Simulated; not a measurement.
A set of 12 reactions (ligand exchange), with CCSD(T)/CBS values in kJ/mol:

| reaction | ΔE |
| --- | --- |
| `CO[Si@@H](N)[Si@H](N)F` + `[OH][SbH2]` → `N[SiH](F)[O][SbH2]` + `CO[SiH2]N` | -151.7 |
| `C=N/C(F)=C/[SiH3]` + `BO[SiH2]S` → `BO[SiH2]S[SiH3]` + `C=NC(=C)F` | -58.8 |
| `CO[SiH2]S[SiH3]` + CH₃NH₂ → `CN[SiH2]OC` + `[SiH3]S` | 9.4 |
| `FCCC[SiH3]` + `OBS` → `[SiH3]OBS` + `CCCF` | -92.8 |
| `[NH2][W](=[O])(=[O])[OH]` + H–F → `[NH2][W](=[O])(=[O])[F]` + H₂O | -26.6 |
| `C/C=C\BN` + H₂Se → `NB[SeH]` + `C=CC` | -48.3 |
| `N[SiH](F)[O][SbH2]` + `C=C=N` → `C=C=[N][SbH2]` + `N[SiH](O)F` | 5.3 |
| `BBC` + `[OH][AlH2]` → `BB[O][AlH2]` + CH₄ | -124.5 |
| `C[SiH2][CH2][GeH3]` + H–F → `C[SiH2]F` + `[CH3][GeH3]` | -130.2 |
| `C[SiH](F)[GeH3]` + `[OH][AlH2]` → `C[SiH](F)[O][AlH2]` + GeH₄ | -132.0 |
| `[BH2][GeH2][SiH3]` + HCl → `BCl` + `[SiH3][GeH3]` | -98.5 |
| `[ZnH][O][GeH3]` + CH₃NH₂ → `C[NH][ZnH]` + `[OH][GeH3]` | 52.6 |

Program: an electronic-structure code. Geometries: PBE0-D4/def2-TZVP. ΔE: electronic, gas phase. CCSD(T)/CBS is the MP2 limit (def2-TZVPP, def2-QZVPP) plus CCSD(T) − MP2 in def2-TZVPP, frozen cores. This one scheme is used for every species. Double bonds are as drawn, so ΔE can hold a change between cis and trans. DFT in def2-TZVPP. B3LYP here is the variant with VWN-RPA as its local correlation; programs differ in this. Elements past krypton have def2 core potentials. For Ge, Sb, Se, W outer-core shells are correlated without core-valence functions, which leaves a few kJ/mol of doubt a bond. Scalar relativity is left out up to krypton. Each species was taken in one conformer, which may not be the lowest.

Question: Give the mean, mean absolute and largest difference (level minus CCSD(T)/CBS, kJ/mol) for: PBE-D4, r2SCAN-D4, PBE0-D4, B3LYP-D4, ωB97X-V, B2PLYP, PBE, PBE0, B3LYP, SCS-MP2/def2-TZVPP, CCSD(T)/def2-TZVPP, HF/def2-QZVPP, MP2/def2-QZVPP, HF/CBS(def2). (Best estimate.)

Answer: Computed: 
| level | mean | mean absolute | largest |
| --- | --- | --- | --- |
| PBE-D4 | 6.1 | 8.9 | 30.8 |
| r2SCAN-D4 | -0.5 | 3.6 | -8.9 |
| PBE0-D4 | 3.5 | 6.0 | 19.0 |
| B3LYP-D4 | -1.6 | 4.0 | -8.6 |
| ωB97X-V | -0.6 | 3.6 | -7.9 |
| B2PLYP | -4.1 | 5.4 | -16.2 |
| PBE | 4.6 | 9.1 | 28.4 |
| PBE0 | 2.1 | 5.9 | 16.5 |
| B3LYP | -3.9 | 6.4 | -22.9 |
| SCS-MP2/def2-TZVPP | -4.5 | 5.4 | -11.2 |
| CCSD(T)/def2-TZVPP | -1.0 | 2.1 | 4.5 |
| HF/def2-QZVPP | -12.8 | 16.0 | -37.0 |
| MP2/def2-QZVPP | -2.5 | 3.1 | -8.3 |
| HF/CBS(def2) | -12.9 | 16.2 | -37.3 |

The largest T1 diagnostic in the set is 0.022, for `[NH2][W](=[O])(=[O])[OH]` (customary mark 0.02).

CCSD(T)/CBS is a level of theory with its own doubt, and the functionals carry their triple-zeta basis error, so these figures describe this set and don't rank the functionals.

Wall-clock times of runs on species here (2 to 16 atoms): PBE-D4/def2-TZVPP single point (44 runs), 0.2 to 4.6 s each on 2 to 4 threads, plus one NVIDIA H100 GPU for 3 of the runs; r2SCAN-D4/def2-TZVPP single point (44 runs), 0.45 to 7.5 s each on 2 to 4 threads, plus one NVIDIA H100 GPU for 3 of the runs; MP2/def2-QZVPP single point (30 runs), 3.7 to 35 s each on 2 to 4 threads, plus one NVIDIA H100 GPU for 3 of the runs; PBE0-D4/def2-TZVP vibrational analysis (37 runs), 0.8 s to 3.7 min each on 2 to 4 threads, plus one NVIDIA H100 GPU for one of the runs. They ran on various AMD EPYC, Arm Neoverse and Intel Xeon processors (where recorded). Some hosts and some GPUs were shared with other jobs. The program was a development build.
